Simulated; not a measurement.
The numbers below are computed, except where a source is named.
Problem. Coulomb parameter of the 4d shell of the palladium ion Pd+ in the model configuration [Kr] 4d7 5p2, as a second difference U = [E(n + 0.5) + E(n - 0.5) - 2 E(n)] / (0.5)^2 with all orbitals relaxed. "Bare": the charge of the atom changes with n. "Screened": the 5p shell takes up the change at fixed total charge, which measures U(4d,4d) + U(5p,5p) - 2 U(4d,5p). Level of theory: scalar-relativistic Kohn-Sham, PBEsol, spin-unpolarised, spherical densities, point nucleus (a radial shooting solver on a logarithmic mesh with Libxc functionals). Estimate both.

Solution. U(bare) = 12.466 eV, U(screened by 5p) = 3.346 eV, against the Slater integral F0(4d,4d) = 18.509 eV with frozen orbitals.

Cost: 5 timed runs behind this needed 0.24 to 0.26 s of wall time each (median 0.24 s), on one thread (processor not recorded).
